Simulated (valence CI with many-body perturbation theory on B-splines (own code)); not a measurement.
Db⁹¹⁺: electric-dipole lines

Level of theory: relativistic CI+MBPT: four valence electrons over a frozen Dirac-Fock core [Ne], a basis of 11 s, 11 p, 10 d, 8 f, 5 g, 2 h functions for each j, with the one-electron correlation potential Σ1 (screened to all orders), the two-electron term Σ2, the three-electron term Σ3, Breit, model QED; selected single and double excitations, second order for the rest, scaled by the run's own slope (own B-spline code, finite nucleus).

The last digits are not significant, and no measured levels were compared; by estimate large intervals hold to a few tenths of a per cent, small ones and those within an open d or f shell to about a per cent. Among the levels kept, up to 690 cm⁻¹ of a level comes from second order outside the variational space, and about a tenth of that is noise between levels of different J, which matters for small intervals.

Lines 1 to 50 of 479 in falling wavelength, among levels below 559.57 Ry, chosen from the strongest by gf and those to the six lowest levels. Wavelengths and rates use the calculated energies. Electric multipoles are in the length gauge, E1 and E2 with the static RPA response of the core. Weak lines are less certain than strong ones. Lines between different terms over intervals too small for the method are left out, as are lines whose strength nearly cancels. The highest levels of a list are the least certain.

Levels are named by their leading jj configuration (3d3/2^4 stands for four electrons in 3d with j = 3/2), which in mixed levels can hold well under half, so a name can repeat and another be missing. Letters in brackets count levels of one name in rising energy.

```csv
λ vac (nm),Upper,Lower,A (s⁻¹),S (a.u.)
5.069,(3s 3p1/2 3d3/2 3d5/2) J=5,(3s^2 3d3/2 3d5/2) J=4,2.54e+10,1.79e-02
4.298,(3s 3p1/2 3p3/2 3d5/2) J=5,(3s^2 3p3/2 3d5/2) J=4,5.09e+10,2.20e-02
4.293,(3s 3p1/2 3d5/2^2) J=5,(3s^2 3d5/2^2) J=4,6.51e+10,2.79e-02
4.214,(3s 3p1/2^2 3p3/2) J=2,(3s^2 3p1/2 3p3/2) J=2,3.15e+10,5.81e-03
4.209,(3s 3p1/2 3d5/2^2) J=3 [a],(3s^2 3d5/2^2) J=2,6.12e+10,1.58e-02
4.042,(3s 3p1/2^2 3p3/2) J=2,(3s^2 3p1/2 3p3/2) J=1,4.45e+10,7.25e-03
4.027,(3s 3p1/2^2 3d5/2) J=3,(3s^2 3p1/2 3d5/2) J=2,6.94e+10,1.57e-02
3.936,(3s 3p1/2^2 3d3/2) J=1,(3s^2 3p1/2 3d3/2) J=2,8.63e+10,7.79e-03
3.930,(3s 3p1/2 3d5/2^2) J=4 [b],(3s^2 3d5/2^2) J=4,5.46e+10,1.47e-02
3.896,(3s 3p1/2 3d5/2^2) J=3 [b],(3s^2 3d5/2^2) J=4,7.10e+10,1.45e-02
3.880,(3s 3p1/2^2 3d3/2) J=1,(3s 3p1/2^2 3p3/2) J=1,3.62e+10,3.13e-03
3.870,(3p1/2^2 3d5/2^2) J=4,(3s 3p1/2 3d5/2^2) J=3 [b],9.84e+10,2.53e-02
3.837,(3p1/2^2 3d5/2^2) J=4,(3s 3p1/2 3d5/2^2) J=4 [b],8.34e+10,2.09e-02
3.797,(3s 3p1/2^2 3p3/2) J=1,(3s^2 3p1/2 3p3/2) J=2,9.32e+10,7.56e-03
3.788,(3s 3p1/2^2 3d5/2) J=2,(3s^2 3p1/2 3d5/2) J=3,1.01e+11,1.36e-02
3.784,(3s 3p1/2^2 3d3/2) J=2,(3s^2 3p1/2 3d3/2) J=2,7.77e+10,1.04e-02
3.770,(3p1/2^2 3d3/2 3d5/2) J=3,(3s 3p1/2 3d3/2 3d5/2) J=3 [b],7.58e+10,1.40e-02
3.767,(3p1/2^2 3d5/2^2) J=2,(3s 3p1/2 3d5/2^2) J=2 [b],1.13e+11,1.49e-02
3.745,(3s^2 3p1/2 3d3/2) J=2,(3s^2 3p1/2 3p3/2) J=2,3.02e+10,3.91e-03
3.733,(3s 3p1/2^2 3d3/2) J=2,(3s 3p1/2^2 3p3/2) J=1,2.81e+10,3.61e-03
3.689,(3p1/2^2 3p3/2 3d5/2) J=3,(3s 3p1/2 3p3/2 3d5/2) J=4 [c],7.68e+10,1.33e-02
3.674,(3s 3p1/2 3p3/2 3d5/2) J=3 [c],(3s^2 3p3/2 3d5/2) J=4,7.53e+10,1.29e-02
3.657,(3s 3p1/2^2 3p3/2) J=1,(3s^2 3p1/2 3p3/2) J=1,4.05e+10,2.94e-03
3.623,(3s 3p3/2 3d3/2^2) J=3 [a],(3s 3p3/2^2 3d3/2) J=4,1.17e+11,1.91e-02
3.601,(3p1/2^2 3d5/2^2) J=2,(3s 3p1/2 3d5/2^2) J=3 [a],1.69e+11,1.95e-02
3.599,(3s 3p1/2 3d3/2^2) J=3,(3s 3p1/2 3p3/2 3d3/2) J=4,9.90e+10,1.59e-02
3.599,(3p1/2^2 3d3/2 3d5/2) J=4,(3s 3p1/2 3d3/2 3d5/2) J=4 [c],7.92e+10,1.64e-02
3.594,(3p1/2^2 3p3/2 3d5/2) J=2,(3s 3p1/2 3p3/2 3d5/2) J=3 [b],1.38e+11,1.58e-02
3.591,(3p1/2^2 3d3/2^2) J=2,(3s 3p1/2 3d3/2^2) J=3,1.80e+11,2.05e-02
3.584,(3s 3p1/2 3p3/2 3d3/2) J=2 [b],(3s 3p1/2 3p3/2^2) J=3,1.54e+11,1.75e-02
3.545,(3p1/2^2 3d5/2^2) J=4,(3s 3p1/2 3d5/2^2) J=5,1.59e+11,3.15e-02
3.533,(3p1/2^2 3d3/2 3d5/2) J=4,(3s 3p1/2 3d3/2 3d5/2) J=5,1.61e+11,3.15e-02
3.525,(3s 3p1/2^2 3d3/2) J=1,(3s 3p1/2^2 3p3/2) J=2,1.88e+10,1.22e-03
3.523,(3p1/2 3p3/2 3d3/2^2) J=2 [b],(3s 3p3/2 3d3/2^2) J=3 [a],1.38e+11,1.49e-02
3.498,(3p1/2^2 3d3/2 3d5/2) J=3,(3s 3p1/2 3d3/2 3d5/2) J=4 [b],1.53e+11,2.26e-02
3.454,(3s 3p1/2 3d3/2 3d5/2) J=4 [b],(3s 3p1/2 3p3/2 3d5/2) J=5,9.76e+10,1.79e-02
3.402,(3s 3p1/2^2 3d3/2) J=2,(3s 3p1/2^2 3p3/2) J=2,1.55e+10,1.51e-03
2.973,(3s^2 3p1/2 3d3/2) J=1,(3s^2 3p1/2 3p3/2) J=2,2.95e+10,1.15e-03
2.887,(3s^2 3p1/2 3d3/2) J=1,(3s^2 3p1/2 3p3/2) J=1,1.99e+09,7.09e-05
1.793,(3p1/2^2 3d5/2^2) J=4,(3s 3p1/2 3d3/2 3d5/2) J=3 [d],2.68e+11,6.86e-03
1.778,(3s 3p1/2 3d5/2^2) J=4 [b],(3s^2 3d3/2 3d5/2) J=3,5.56e+11,1.39e-02
1.745,(3s 3p1/2 3d3/2 3d5/2) J=3 [d],(3s 3p1/2 3p3/2 3d3/2) J=2 [f],6.41e+11,1.18e-02
1.720,(3p1/2^2 3d5/2^2) J=4,(3s 3p1/2 3d3/2 3d5/2) J=3 [c],3.64e+11,8.24e-03
1.687,(3s 3p1/2 3d5/2^2) J=3 [b],(3s 3p1/2 3p3/2 3d5/2) J=2 [d],1.28e+12,2.13e-02
1.665,(3s 3p1/2 3d3/2 3d5/2) J=4 [c],(3s 3p1/2 3p3/2 3d3/2) J=3 [c],7.64e+11,1.57e-02
1.662,(3s 3p1/2^2 3d5/2) J=3,(3s^2 3p1/2 3d3/2) J=2,4.71e+10,7.46e-04
1.655,(3s 3p1/2 3d5/2^2) J=5,(3s 3p1/2 3p3/2 3d5/2) J=4 [c],1.10e+12,2.70e-02
1.655,(3s 3p1/2 3d5/2^2) J=3 [a],(3s 3p1/2 3p3/2 3d5/2) J=2 [c],4.27e+11,6.70e-03
1.652,(3s 3p1/2 3d5/2^2) J=4 [b],(3s 3p1/2 3p3/2 3d5/2) J=3 [d],1.41e+12,2.82e-02
1.646,(3s^2 3d5/2^2) J=2,(3s^2 3p3/2 3d5/2) J=1,1.13e+12,1.24e-02
```

Timing: the calculation behind this took 2.1 min (wall time) on one thread of Arm Neoverse V1. The host was shared with other jobs.
